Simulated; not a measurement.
Results of a calculation; reference values are marked as such.
The lanthanum ion La4+, configuration [Kr] 4d10 5s1 5p6 (not the ground configuration). Level of theory: scalar-relativistic Kohn-Sham, BLYP, spin-polarised, spherical densities, finite nucleus; open shells are filled with parallel spins first (spin-orbit coupling, left out, can overturn this in heavy ions); Fermi nuclear charge, rms radius 4.855 fm (a radial shooting solver on a logarithmic mesh with Libxc functionals).

Local quantities along the radius. ELF = 1/(1 + alpha^2) is the electron localisation function; alpha = (tau - tau_W)/tau_unif compares the Pauli kinetic energy density with that of the uniform gas (summed over spins). tau is taken from the large components.

```
   r/bohr * ELF (the largest magnitude, 0.999, reaches the edge; | marks zero)
 0.002327 |                                                      *
 0.003079 |                                                      *
 0.004042 |                                                      *
 0.005348 |                                                      *
 0.007075 |                                                      *
 0.009287 |                                                      *
  0.01229 |                                                     *
  0.01613 |                                                   *
  0.02134 |                                          *
  0.02824 |                         *
  0.03706 |                 *
  0.04904 |                        *
  0.06437 |                                     *
  0.08517 |                                       *
   0.1127 |                          *
   0.1479 |                  *
   0.1957 |                                *
   0.2569 |                                         *
   0.3399 |                        *
   0.4497 |            *
   0.5903 |                                      *
    0.781 |                                      *
    1.025 |                 *
    1.356 |                    *
    1.795 |                                         *
    2.356 |                                     *
    3.117 |           *
    4.091 *
    5.413 *
```

On this mesh the ELF has minima near r = 0.037, 0.15, 0.45, 1.2 bohr, which separate the shells, and maxima near 0.074 (0.75), 0.26 (0.76), 0.68 (0.77), 2.1 (0.77).

Timing: the calculation behind this took 0.29 s (wall time) on one thread (processor not recorded).
